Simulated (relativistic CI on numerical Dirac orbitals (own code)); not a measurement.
Calculated levels, Rf85+

Computed by Dirac-Coulomb-Breit CI, orbitals from a KLI potential per configuration, QED by a radiative potential, unscaled Slater integrals (own radial code, finite nucleus).

CI space (outside the closed core [Ne]): 3s²3p⁶3d, 3s²3p⁵3d², 3s3p⁶3d², 3s²3p⁶4s, 3s²3p⁶4p, 3s²3p⁶4d, 3s²3p⁵3d4s, 3s²3p⁶4f, 3s²3p⁵3d4p, 3p⁶3d³, 3p⁵3d⁴, 3p⁵3d³4s. Double excitations out of closed p, d and f shells are left out; levels of such configurations are missing from the list, as are those of other unlisted configurations, and high levels can miss mixing partners. These lack a partner that the ground configuration has and come out too high: 3s²3p⁵3d4p.

The lowest level is 3s²3p⁶3d ²D3/2, with 100 % of that term; Hund's rules for 3s²3p⁶3d give ²D with J = 3/2, in agreement.

```tsv
No.	Configuration	Term	J	E (eV)	%	Next component (%)	jj configuration (%)
1	3s²3p⁶3d	²D	3/2	0.00	100		3d3/2 (100)
2	3s²3p⁶3d	²D	5/2	373.68	100		3d5/2 (100)
3	3p⁵3d²(3F)	⁴D°	3/2	399.64	33	27 ⁴F°	3p3/2^3 3d3/2^2 (100)
4	3p⁵3d²(3F)	⁴D°	1/2	407.80	74	23 ²P°	3p3/2^3 3d3/2^2 (99)
5	3p⁵3d²(3F)	⁴F°	5/2	410.31	31	24 ²D°	3p3/2^3 3d3/2^2 (100)
6	3p⁵3d²(3F)	²G°	7/2	411.24	36	28 ²F°	3p3/2^3 3d3/2^2 (100)
7	3p⁵3d²(1S)	²P°	3/2	452.35	37	18 ⁴P°	3p3/2^3 3d3/2^2 (100)
8	3p⁵3d²(3F)	⁴D°	5/2	762.93	48	23 ²F°	3p3/2^3 3d3/2 3d5/2 (100)
9	3p⁵3d²(3F)	⁴G°	9/2	767.26	69	21 ²G°	3p3/2^3 3d3/2 3d5/2 (100)
10	3p⁵3d²(3F)	⁴F°	7/2	774.29	49	23 ⁴D°	3p3/2^3 3d3/2 3d5/2 (100)
11	3p⁵3d²(3F)	⁴D°	3/2	781.93	49	32 ²D°	3p3/2^3 3d3/2 3d5/2 (99)
12	3p⁵3d²(1G)	²H°	11/2	782.91	77	23 ⁴G°	3p3/2^3 3d3/2 3d5/2 (100)
13	3p⁵3d²(3P)	⁴P°	5/2	783.65	40	29 ²F°	3p3/2^3 3d3/2 3d5/2 (100)
14	3p⁵3d²(3F)	²G°	7/2	786.65	42	29 ²F°	3p3/2^3 3d3/2 3d5/2 (100)
15	3p⁵3d²(3P)	²S°	1/2	799.08	37	28 ⁴P°	3p3/2^3 3d3/2 3d5/2 (100)
16	3p⁵3d²(1G)	²G°	7/2	804.84	35	35 ²F°	3p3/2^3 3d3/2 3d5/2 (100)
17	3p⁵3d²(3P)	⁴D°	5/2	808.05	51	38 ²D°	3p3/2^3 3d3/2 3d5/2 (100)
18	3p⁵3d²(1G)	²G°	9/2	811.28	66	21 ²H°	3p3/2^3 3d3/2 3d5/2 (100)
19	3p⁵3d²(3P)	⁴S°	3/2	814.85	39	29 ²D°	3p3/2^3 3d3/2 3d5/2 (100)
20	3p⁵3d²(3F)	²D°	3/2	843.22	48	22 ⁴F°	3p3/2^3 3d3/2 3d5/2 (100)
21	3p⁵3d²(1G)	²F°	5/2	850.67	80	12 ²D°	3p3/2^3 3d3/2 3d5/2 (99)
22	3p⁵3d²(3P)	²P°	1/2	859.32	74	21 ⁴D°	3p3/2^3 3d3/2 3d5/2 (99)
23	3p⁵3d²(3F)	⁴G°	11/2	1138.67	77	23 ²H°	3p3/2^3 3d5/2^2 (100)
24	3p⁵3d²(1D)	²D°	5/2	1153.43	53	19 ²F°	3p3/2^3 3d5/2^2 (100)
25	3p⁵3d²(3F)	⁴F°	9/2	1155.74	53	41 ²G°	3p3/2^3 3d5/2^2 (100)
26	3p⁵3d²(1D)	²F°	7/2	1162.33	51	41 ⁴D°	3p3/2^3 3d5/2^2 (100)
27	3p⁵3d²(1D)	²P°	1/2	1174.63	60	26 ²S°	3p3/2^3 3d5/2^2 (100)
28	3p⁵3d²(3F)	²F°	7/2	1195.57	48	32 ⁴D°	3p3/2^3 3d5/2^2 (99)
29	3p⁵3d²(1S)	²P°	3/2	1211.42	50	27 ²D°	3p3/2^3 3d5/2^2 (100)
30	3p⁵3d²(3F)	²D°	5/2	1227.01	59	16 ²F°	3p3/2^3 3d5/2^2 (99)
31	3p⁵3d²(1S)	²P°	3/2	1229.55	62	13 ²D°	3p3/2^3 3d5/2^2 (99)
32	3p⁵3d²(3F)	⁴G°	5/2	2320.51	49	39 ²F°	3p1/2 3p3/2^4 3d3/2^2 (100)
33	3p⁵3d²(1S)	²P°	1/2	2390.96	53	34 ⁴D°	3p1/2 3p3/2^4 3d3/2^2 (100)
34	3p⁵3d²(3F)	²D°	3/2	2395.42	48	28 ⁴F°	3p1/2 3p3/2^4 3d3/2^2 (100)
35	3p⁵3d²(3F)	⁴G°	7/2	2683.08	50	22 ²G°	3p1/2 3p3/2^4 3d3/2 3d5/2 (100)
36	3s²3p⁵3d²	²D°	5/2	2686.95	25	23 ⁴F°	3p1/2 3p3/2^4 3d3/2 3d5/2 (100)
37	3p⁵3d²(3P)	⁴D°	3/2	2696.69	40	26 ²D°	3p1/2 3p3/2^4 3d3/2 3d5/2 (100)
38	3p⁵3d²(3P)	⁴P°	1/2	2702.15	49	28 ⁴D°	3p1/2 3p3/2^4 3d3/2 3d5/2 (100)
39	3p⁵3d²(1G)	²H°	9/2	2703.82	56	31 ²G°	3p1/2 3p3/2^4 3d3/2 3d5/2 (100)
40	3s3d²(3F)	⁴F	3/2	2708.56	71	25 ²D	3s 3d3/2^2 (100)
41	3s3d²(3F)	⁴F	5/2	2724.23	35	33 ²F	3s 3d3/2^2 (100)
42	3p⁵3d²(3F)	²D°	5/2	2748.41	32	26 ⁴D°	3p1/2 3p3/2^4 3d3/2 3d5/2 (100)
43	3p⁵3d²(1G)	²F°	7/2	2754.71	53	29 ²G°	3p1/2 3p3/2^4 3d3/2 3d5/2 (100)
44	3s3d²(3P)	⁴P	1/2	2758.39	46	36 ²S	3s 3d3/2^2 (100)
45	3p⁵3d²(3P)	²P°	3/2	2764.76	39	22 ⁴D°	3p1/2 3p3/2^4 3d3/2 3d5/2 (100)
```

Energies count from the lowest computed level; ° marks odd parity. Percentages are summed over parent terms; the parents shown are those of the largest component, closed shells are left out there. Filled j subshells are mostly left out of the jj labels.

The mean weight of the leading LS term, summed over parents, in these 45 levels is 53 %, and that of the leading jj configuration (from the same eigenvectors) 100 %, so jj coupling describes them better and the LS labels are nominal.

At this charge energies of transitions that change n are usually good to better than 1 %, and those within a shell (Δn = 0) to a few per cent.

LS names give the leading component of a level, which can be under half, so a name can repeat, a term be missing and a line seem to break the LS rules.

Cost: the calculation behind this needed 0.97 s (wall time) on one thread of Arm Neoverse N1. The host was shared with other jobs, which can slow a run.
